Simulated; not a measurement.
Reactions of CH5BCl2Sn (`B[CH2][SnH]([Cl])[Cl]`).

Computed with an electronic-structure code on PBE0-D4/def2-TZVP structures; ΔE is electronic, products minus reactants. CCSD(T)/CBS adds triple-zeta CCSD(T) − MP2 to the extrapolated MP2 energy (def2 sets, frozen cores). This one scheme is used for every species. Elements past krypton have def2 core potentials. For Br, Sn outer-core shells are correlated without core-valence functions, which leaves a few kJ/mol of doubt a bond. Scalar relativity is left out up to krypton. Each species was taken in one conformer, which may not be the lowest. Close contacts that the SMILES don't draw, and that count in the energies: Br···B 2.32 Å in `BCBr`.

**Question.** Order these by ΔE at CCSD(T)/CBS, lowest first. (Best estimate.)
A. `B[CH2][SnH]([Cl])[Cl]` + `CSS` → `C[S][SnH]([Cl])[Cl]` + `BCS`
B. `B[CH2][SnH]([Cl])[Cl]` + H₂O → `[OH][SnH]([Cl])[Cl]` + `BC`
C. `B[CH2][SnH]([Cl])[Cl]` + `BCBr` → `[Cl][SnH]([Cl])[Br]` + `BCCB`
D. `B[CH2][SnH]([Cl])[Cl]` + silanol → `BCO[SiH3]` + `[Cl][SnH2][Cl]`
E. `B[CH2][SnH]([Cl])[Cl]` + `NBF` → `[F][SnH]([Cl])[Cl]` + `BCBN`
F. `B[CH2][SnH]([Cl])[Cl]` + `B[NH][AlH2]` → `BC[N](B)[AlH2]` + `[Cl][SnH2][Cl]`
G. `B[CH2][SnH]([Cl])[Cl]` + `CCBS` → `[SH][SnH]([Cl])[Cl]` + `BCBCC`

**Answer.** C (-18.6 kcal/mol), A (-3.5 kcal/mol), B (-0.4 kcal/mol), G (+8.8 kcal/mol), E (+21.8 kcal/mol), F (+26.5 kcal/mol), D (+30.5 kcal/mol).

Largest T1 diagnostic: 0.012, for `[F][SnH]([Cl])[Cl]`.

Wall times of runs on species here (3 to 15 atoms): PBE0-D4/def2-TZVP relaxation (21 runs), 0.8 to 85 s each on 2 to 4 threads, plus one NVIDIA H100 GPU for 2 of the runs; PBE0-D4/def2-TZVP vibrational analysis (18 runs), 0.8 s to 4.3 min each on 2 to 4 threads, plus one NVIDIA H100 GPU for 2 of the runs. They ran on various AMD EPYC, Arm Neoverse and Intel Xeon processors (where recorded). Some hosts and some GPUs were shared with other jobs. The program was a development build.
